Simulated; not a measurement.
Cost and result up the ladder for Be(CN)2 (BeC2N2) (5 atoms). The state is a singlet with charge 0. Geometry: B3LYP-D4/def2-TZVP.

```csv
atom,x (Å),y (Å),z (Å)
Be1,0.005,0.005,-0.005
C2,1.281,-0.444,0.929
N3,2.172,-0.760,1.591
C4,-1.277,0.446,-0.933
N5,-2.181,0.752,-1.582
```

The program on 4 threads of Arm Neoverse V1 on a shared host. Times are rough, and most runs start from the orbitals of an earlier one. ωB97M-V/def2-TZVP serves as the yardstick here, not as an exact answer. Differences are given only for rows in sets of like size (and for xTB, whose basis is part of the method), since another set adds its own error. Binding counts from free atoms at the same level (Be singlet, C triplet, N quartet; other spins of the atoms weren't run), without zero-point energy or a counterpoise term.

B3LYP takes the VWN-RPA correlation. Correlated methods freeze 4 core orbitals.

Correlated methods converge slowly with the basis.

| level | functions | binding energy per atom (eV) | difference from ωB97M-V/def2-TZVP (eV) |
| --- | --- | --- | --- |
| PBE-D4/def2-TZVP | 143 | 5.39 | 0.27 |
| B3LYP-D4/6-31G | 45 | 4.81 | – |
| r2SCAN0-D4/def2-TZVP | 143 | 4.87 | -0.24 |
| PBE0-D4/def2-SVP | 65 | 5.16 | – |
| HF/def2-TZVP | 143 | 3.28 | -1.83 |
| r2SCAN-D4/def2-TZVP | 143 | 5.08 | -0.04 |
| PBE-QIDH/def2-TZVP | 143 | 5.03 | -0.09 |
| PBE0-D4/def2-TZVP (with forces) | 143 | 5.12 | 0.00 |
| RPA@PBE/def2-TZVP | 143 | 4.62 | -0.50 |
| CCSD(T)/def2-TZVPP | 143 | 4.84 | -0.28 |
| HF/6-31G | 45 | 2.81 | – |
| ωB97X-V/def2-TZVP | 143 | 5.10 | -0.02 |
| ωB97M-V/def2-TZVP | 143 | 5.12 | 0.00 |
| BLYP-D4/def2-TZVP | 143 | 5.27 | 0.15 |

Problem. Estimate how long each takes.

Solution. HF/6-31G 0.15 s; HF/def2-TZVP 0.4 s; PBE0-D4/def2-SVP 0.4 s; B3LYP-D4/6-31G 0.5 s; PBE-D4/def2-TZVP 0.65 s; BLYP-D4/def2-TZVP 0.8 s; PBE0-D4/def2-TZVP (with forces) 1 s; PBE-QIDH/def2-TZVP 1.1 s; RPA@PBE/def2-TZVP 1.2 s; r2SCAN-D4/def2-TZVP 1.3 s; r2SCAN0-D4/def2-TZVP 1.4 s; ωB97X-V/def2-TZVP 2.3 s; ωB97M-V/def2-TZVP 2.5 s; CCSD(T)/def2-TZVPP 9 s. On shared hardware such times vary by a factor of up to 3.
